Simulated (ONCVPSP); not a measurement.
# Which change was made? (U, ONCV)

U, optimised norm-conserving Vanderbilt (ONCV), made with ONCVPSP 4.0.1 (PBE, scalar-relativistic). Core [Xe] 4f14 5d10, reference 5f3 6s2 6p6 6d1 7s1.75 7p0.25. Waves: 6s+7s: rc 2.50 bohr, ncon 4, nbas 7, qcut 6.3 1/bohr, 3 projectors, debl 1 Ha; 6p+7p: rc 2.80 bohr, ncon 4, nbas 7, qcut 5.1 1/bohr, 2 projectors; 6d: rc 3.85 bohr, ncon 4, nbas 9, qcut 4.6 1/bohr, 3 projectors, debl 0.6 Ha; 5f: rc 1.55 bohr, ncon 3, nbas 7, qcut 12.5 1/bohr, local. Local part: the f channel. Core correction: polynomial model core, fcfact 0.6.

Cutoffs, loose and tight: the cutoffs (Ha) at which the residual kinetic energy of the hardest occupied pseudo-wave falls to 1 and 0.1 mHa per electron. They do not see the model core or the augmentation charge, which bear on the density cutoff. Test errors are all-electron minus pseudo excitation energies from the reference, over the configurations 5f3 6s2 6p6 6d1 7s2 7p0; 5f3 6s2 6p6 6d1 7s1 7p0; 5f3 6s2 6p6 6d1 7s0 7p0; 5f2 6s2 6p6 6d1 7s2 7p0; variants that change the core or the reference have their own tests. The largest error is taken over the tests solved by every variant that gives reliable tests at all, those not shown here included: 5f3 6s2 6p6 6d1 7s0 7p0; 5f3 6s2 6p6 6d1 7s1 7p0; 5f3 6s2 6p6 6d1 7s2 7p0.

The base gives: outcome: generated; cutoff, loose: 50 Ha; cutoff, tight: 57 Ha; bound ghosts: s, p; GHOST(+) flags above zero: d; largest test error (meV): -10.

Question: After one change the result is: outcome: generated; cutoff, loose: 50 Ha; cutoff, tight: 57 Ha; bound ghosts: s, p; GHOST(+) flags above zero: d; largest test error (meV): -12. Which change was it?
A. d: qcut 7
B. d: qcut 3.7
C. d: qcut 5.9

Answer: B. The others give: d: qcut 5.9 → outcome: generated; cutoff, loose: 50 Ha; cutoff, tight: 57 Ha; bound ghosts: s, p; GHOST(+) flags above zero: d; largest test error (meV): -11 | d: qcut 7 → outcome: generated; cutoff, loose: 50 Ha; cutoff, tight: 57 Ha; bound ghosts: s, p; GHOST(+) flags above zero: d; largest test error (meV): -13.

Time and hardware: 4 timed runs behind this took 7.3 to 7.7 s of wall time each, on one thread (processor not recorded).
